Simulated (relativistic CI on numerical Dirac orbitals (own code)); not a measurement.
Radial Dirac CI calculation of Ts XXXII.

Command:

```sh
python run_levels.py task.json out
```

Input:

```
atom Ts  Z=117  charge=31  electrons=86
nucleus A=294  rms_radius_fm=6.1289
hamiltonian dirac-coulomb  breit=on  qed=off  c_scale=2
orbitals kli  potential=per-configuration
slater_scale 1
correlation none
mixing on
grid step=0.0125 r_max=8.1
scf mixing=0.05 start=green max_iterations=150 tolerance=2e-08 node_fill=0.05
configurations
  [Xe] 4f14 5d10 5f6 6s2
end
```

Output:

```
SCF 1: [Xe] 4f14 5d10 5f6 6s2
 iter      energy (Ha)   residual   last orbital (Ha)
    1    -45855.219159   8.37e+00    -47.50107
    2    -45918.415375   7.87e+00    -46.17017
    3    -46372.630266   8.50e-01    -30.21958
    4    -46378.885351   4.23e-01    -31.44086
    5    -46379.513896   3.90e-02    -29.37687
    6    -46379.534082   2.35e-02    -29.50702
    7    -46379.538509   2.63e-03    -29.45737
    8    -46379.538757   2.44e-04    -29.45999
    9    -46379.538800   1.79e-04    -29.46019
   10    -46379.538789   5.39e-05    -29.46013
   11    -46379.538785   6.77e-07    -29.46006
   12    -46379.538785   2.35e-07    -29.46006
   13    -46379.538785   2.07e-09    -29.46006
orbital energies (Ha): 5s -54.1762  5p1/2 -50.6528  5p3/2 -48.9521  5d3/2 -42.7607  5d5/2 -42.3649  6s -29.4601  5f5/2 -34.3072  5f7/2 -34.1901
configuration averages (Ha): Dirac-Coulomb, Breit, QED
  5f6                         -46379.538785   18.948657    0.000000
levels: no., configuration, term, J, E (cm-1), weight
   1 5f6                    7F   0                0.0  0.58
   2 5f6                    7F   1             5832.7  0.73
   3 5f6                    7F   2            12097.2  0.83
   4 5f6                    7F   3            17927.3  0.88
   5 5f6                    7F   4            23200.1  0.89
   6 5f6                    7F   5            27801.4  0.85
   7 5f6                    7F   6            31348.2  0.76
   8 5f6                    7F   0            36063.5  0.36
   9 5f6                    5D   1            48689.7  0.56
  10 5f6                    5L   6            56081.5  0.46
  11 5f6                    5D   2            61112.3  0.75
  12 5f6                    5G   2            65837.3  0.54
  13 5f6                    5L   7            66445.5  0.69
  14 5f6                    5G   3            67598.9  0.36
lowest total energy -46361.330802 Ha
end: converged
```

Against the reference input this run has: QED terms off, SCF mixing 0.05, speed of light × 2. The reference run ends at -52926.891308 Ha with Breit and QED terms. With a changed speed of light or nuclear radius the levels are not those of the real ion, and the QED model is not rescaled.

Run time about 0.25 s of CPU on one thread of Neoverse-N1 (shared host).
